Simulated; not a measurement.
Results of a calculation; reference values are marked as such.
Question: All-electron atom: the einsteinium ion Es96+ in [He] 2s1 (the NIST ground configuration). Level of theory: Dirac Kohn-Sham, PBE, spin-unpolarised, spherical densities, point nucleus (a radial shooting solver on a logarithmic mesh with Libxc functionals).

Spin-orbit splittings of the eigenvalues, e(l+1/2) - e(l-1/2), with zeta = 2 splitting/(2l+1) and mean radii in bohr:

| shell | occ. | splitting (eV) | zeta (eV) | <r> j=l-1/2 | <r> j=l+1/2 |
|---|---|---|---|---|---|
| 2p | 0 | 6176 | 4117 | 0.03837 | 0.04877 |
| 3d | 0 | ? | ? | 0.1012 | 0.1060 |

Estimate the 3d splitting.

Answer: 430.6 eV (zeta = 172.3 eV).

The run behind this took 0.03 s on one thread (processor not recorded).
